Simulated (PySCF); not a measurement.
## Curvature of the energy in the electron number along the 6p block, charge +1

Calculated with PySCF 2.14, in def2-TZVPPD with the def2 core potential (60 electrons), ECP: one orbital is emptied in steps, and each cell gives the departure of E from the straight line at half an electron, in eV (from a cubic fit). The exact functional gives zero.

| species | orbital | LDA | PBE | r2SCAN | PBE0 | BHandHLYP | LC-wPBE | wB97X | UHF |
| --- | --- | --- | --- | --- | --- | --- | --- | --- | --- |
| Tl⁺ | 6s beta | -1.08 | -1.07 | -0.97 | -0.77 | -0.51 | -0.09 | -0.20 | 0.08 |
| Pb⁺ | 6p alpha | -0.91 | -0.88 | -0.80 | -0.64 | -0.44 | -0.03 | -0.12 | 0.06 |
| Bi⁺ | 6p alpha | -0.98 | -0.94 | -0.86 | -0.68 | -0.46 | -0.05 | -0.13 | 0.09 |
| Po⁺ | 6p alpha | -1.04 | -1.01 | -0.93 | -0.73 | -0.48 | -0.07 | -0.15 | 0.10 |
| At⁺ | 6p beta | -1.04 | -1.00 | -0.89 | -0.71 | -0.48 | -0.04 | -0.24 | 0.15 |
| Rn⁺ | 6p beta | -1.10 | -1.06 | -0.95 | -0.75 | -0.49 | -0.07 | -0.23 | 0.17 |

**Question.** How does the mean departure depend on the functional?

**Answer.** LDA -1.02 eV; PBE -0.99 eV; r2SCAN -0.90 eV; PBE0 -0.71 eV; BHandHLYP -0.47 eV; LC-wPBE -0.06 eV; wB97X -0.18 eV; UHF 0.11 eV. Semilocal functionals are convex (delocalisation error), Hartree-Fock is concave or straight, and exact exchange removes curvature roughly in proportion to its share, so among the functionals the range-separated hybrids usually come closest to zero.

No spin-orbit coupling is included.

Time and hardware: 48 timed runs behind this took 0.5 to 15 s of wall time each (median 5.8 s), on one thread of various Arm Neoverse and Intel Xeon processors. The hosts were shared, so the times are rough.
